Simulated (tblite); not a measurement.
Species: C6H8N (doublet state).
SMILES with atom numbers: `[H]/[C:1]=[C:2]1/[CH2:3]/[C:4](=[N:5]\[H])[C@@H:6]1[CH3:7]` (hydrogens: H8 on C1; H9, H10 on C3; H11 on N5; H12 on C6; H13, H14, H15 on C7)

The geometry is computed with GFN2-xTB (gas phase). This method treats the open shell by occupation alone, without spin polarisation.

**Question.** What internal coordinates does the optimisation give?

**Answer.** 
```
                  bond  length (Å)
                 C1=C2       1.278
                 C2–C3       1.519
                 C3–C4       1.514
                 C4=N5       1.248
                 C4–C6       1.506
                 C6–C7       1.517
                 C2–C6       1.561
                 C1–H8       1.062
                 C3–H9       1.091
                C3–H10       1.091
                N5–H11       1.018
                C6–H12       1.092
C7–H13, C7–H14, C7–H15       1.088
```

Bonds in one row agree within 0.01 Å and their mean is given. A selection of angles:
```
     angle  degrees
  C2–C1–H8    141.9
  C1–C2–C3    134.5
  C1–C2–C6    134.7
  C3–C2–C6     90.8
  C2–C3–C4     88.6
  C2–C3–H9    114.4
 C2–C3–H10    114.6
  C4–C3–H9    114.8
 C4–C3–H10    114.8
 H9–C3–H10    108.8
  C3–C4–N5    137.4
  C3–C4–C6     93.2
  N5–C4–C6    129.3
 C4–N5–H11    115.6
  C4–C6–C7    116.1
 C4–C6–H12    113.1
 C7–C6–H12    110.6
  C2–C6–C4     87.4
  C2–C6–C7    116.0
 C2–C6–H12    112.0
 C6–C7–H13    110.5
 C6–C7–H14    109.2
H13–C7–H14    109.2
```

Torsions: C1–C2–C3–C4 -179° (antiperiplanar); C2–C3–C4–N5 179° (antiperiplanar); C3–C4–C6–C7 118° (anticlinal); C1–C2–C6–C4 179° (antiperiplanar); H11–N5–C4–C3 1° (synperiplanar).

C2 (carbon bonded to 3 C) is planar (angles 134.7°, 134.5° and 90.8°, sum 360.0°, 0.00 Å off the plane of its three neighbours). The 4-membered ring C2–C3–C4–C6 has internal angles of 87.4° to 93.2° (sum 360°, against 360° for a flat polygon); it is planar, 0.00 Å rms from its mean plane, widest ring torsion 0°. The 6 C–C bonds span 1.278 Å (C1=C2, drawn double) to 1.561 Å (C2–C6, drawn single), a spread of 0.283 Å. C4 (carbon bonded to 2 C and N) is planar (angles 137.4°, 129.3° and 93.2°, sum 360.0°, 0.01 Å off the plane of its three neighbours).

Point group: C1 (no symmetry element, even within 0.4 Å). Its GFN2-xTB frequencies are all real (lowest 54 cm⁻¹).

Wall times with 15 atoms in the input: GFN2-xTB geometry optimisation, 0.27 s; GFN2-xTB harmonic vibrations run, 0.31 s. They ran on one thread of Arm Neoverse V2. Each time covers all that its run computed. The hosts were shared, so the times are rough.
